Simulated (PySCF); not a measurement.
ZnF₂, SMILES [Zn]([F])[F]. Atoms are numbered in the order given.

```xyz
3

Zn     0.0000     0.0000     0.0000
F      0.0000     0.0000    -1.7317
F      0.0000     0.0000     1.7317
```

Geometry: PBE0-D3(BJ)/def2-TZVP. The isomer is the one that the SMILES or the coordinates give; other isomers of the formula were not compared.

Method: PBE/def2-TZVPD (PySCF).

Mulliken values depend strongly on the basis, most of all with diffuse functions as here. ESP charges are fitted to the potential on shells at 1.4 to 2.0 van der Waals radii. Atomic charges (e):

```csv
atom,IAO,Mulliken,ESP fit,meta-Löwdin
Zn1,1.51,0.94,0.95,1.44
F2,-0.75,-0.47,-0.48,-0.72
F3,-0.75,-0.47,-0.48,-0.72
```
